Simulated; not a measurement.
Reactions of `[SiH3][NH][AlH][SiH2]Cl`.

Program: an electronic-structure code. Geometries: PBE0-D4/def2-TZVP. ΔE: electronic, gas phase. CBS: MP2 limit from def2 TZ/QZ plus the TZ coupled-cluster correction, frozen cores. This one scheme is used for every species. Double bonds are as drawn, so ΔE can hold a change between cis and trans. Functionals use def2-TZVPP. def2 core potentials past Kr. For Ge, I outer-core shells are correlated without core-valence functions, which leaves a few kJ/mol of doubt a bond. Scalar relativity is left out up to krypton. One conformer a species, not always the lowest.

```tsv
reaction	CCSD(T)/CBS(def2) (eV)
`[SiH3][NH][AlH][SiH2]Cl` + `NB(F)Cl` → `NB(F)[SiH2]Cl` + `[SiH3][NH][AlH][Cl]`	-0.72
`[SiH3][NH][AlH][SiH2]Cl` + `C=CN(C)C` → `C=[CH][AlH][SiH2]Cl` + `CN(C)N[SiH3]`	2.47
`[SiH3][NH][AlH][SiH2]Cl` + `O/C=C\F` → `[F][AlH][NH][SiH3]` + `O/C=C/[SiH2]Cl`	?
`[SiH3][NH][AlH][SiH2]Cl` + `B1CN1` → `Cl[SiH2]C1BN1` + `[AlH2][NH][SiH3]`	0.00
`[SiH3][NH][AlH][SiH2]Cl` + `FCS` → `FCS[SiH2]Cl` + `[AlH2][NH][SiH3]`	-0.58
`[SiH3][NH][AlH][SiH2]Cl` + `C=CCN` → `C=CCN[SiH2]Cl` + `[AlH2][NH][SiH3]`	-0.74
`[SiH3][NH][AlH][SiH2]Cl` + `ClCI` → `[SiH3][NH][AlH][Cl]` + `Cl[SiH2]CI`	-2.57
`[SiH3][NH][AlH][SiH2]Cl` + `S[SiH](Cl)Cl` → `Cl[SiH2]S[SiH](Cl)Cl` + `[AlH2][NH][SiH3]`	-0.64
`[SiH3][NH][AlH][SiH2]Cl` + `O[SiH2]S[SiH2]F` → `O[SiH2]S[SiH2]Cl` + `F[SiH2][AlH][NH][SiH3]`	?
`[SiH3][NH][AlH][SiH2]Cl` + `C=C[NH][GeH3]` → `C=C[N]([GeH3])[SiH2]Cl` + `[AlH2][NH][SiH3]`	?
```

(1) Fill in the missing values. (Estimate.)

Largest T1 diagnostic: 0.013, for `B1CN1`.

## Answers

(1) Computed: `[SiH3][NH][AlH][SiH2]Cl` + `O/C=C\F` → `[F][AlH][NH][SiH3]` + `O/C=C/[SiH2]Cl`: -3.01 eV; `[SiH3][NH][AlH][SiH2]Cl` + `O[SiH2]S[SiH2]F` → `O[SiH2]S[SiH2]Cl` + `F[SiH2][AlH][NH][SiH3]`: +0.13 eV; `[SiH3][NH][AlH][SiH2]Cl` + `C=C[NH][GeH3]` → `C=C[N]([GeH3])[SiH2]Cl` + `[AlH2][NH][SiH3]`: -0.75 eV.

Wall-clock times of runs on species here (5 to 15 atoms): PBE0-D4/def2-TZVPP single point (26 runs), 1.1 to 17 s each on 2 to 4 threads, plus one NVIDIA H100 GPU for 3 of the runs; PBE0-D4/def2-TZVP vibrational analysis (15 runs), 19 s to 4 min each on 2 to 4 threads. They ran on various AMD EPYC, Arm Neoverse and Intel Xeon processors (where recorded). Some hosts and some GPUs were shared with other jobs. The program was a development build.
